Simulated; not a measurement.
Molecule: C5H12O (charge 0, singlet). SMILES: CC(C)CCO

Atoms: C1, C2, C3, C4, C5, O6, H7, H8, H9, H10, H11, H12, H13, H14, H15, H16, H17, H18. Bonds: C1-C2, C1-H7, C1-H8, C1-H9, C2-C3, C2-C4, C2-H10, C3-H11, C3-H12, C3-H13, C4-C5, C4-H14, C4-H15, C5-O6, C5-H16, C5-H17, O6-H18.

Optimised bond lengths (Å) and angles (degrees) at several levels: HF/def2-TZVP with the program; PBE/def2-TZVP with the program; PBE0/def2-TZVP with the program.

```
coordinate  HF/def2-TZVP  PBE/def2-TZVP  PBE0/def2-TZVP
----------  ------------  -------------  --------------
C1-C2                ___          1.532           1.523
C1-H7                ___          1.102           1.095
C1-H8                ___          1.100           1.093
C2-C3                ___          1.534           1.524
C2-C4                ___          1.537           1.526
C2-H10               ___          1.106           1.099
C3-H13               ___          1.099           1.092
C4-C5                ___          1.520           1.512
C2-C1-H7             ___          110.7           110.7
C2-C1-H8             ___          111.4           111.4
```

Q: What belongs in the gaps?

A: 
- C1-C2, HF/def2-TZVP: 1.529
- C1-H7, HF/def2-TZVP: 1.086
- C1-H8, HF/def2-TZVP: 1.085
- C2-C3, HF/def2-TZVP: 1.530
- C2-C4, HF/def2-TZVP: 1.532
- C2-H10, HF/def2-TZVP: 1.089
- C3-H13, HF/def2-TZVP: 1.084
- C4-C5, HF/def2-TZVP: 1.517
- C2-C1-H7, HF/def2-TZVP: 110.9
- C2-C1-H8, HF/def2-TZVP: 111.3
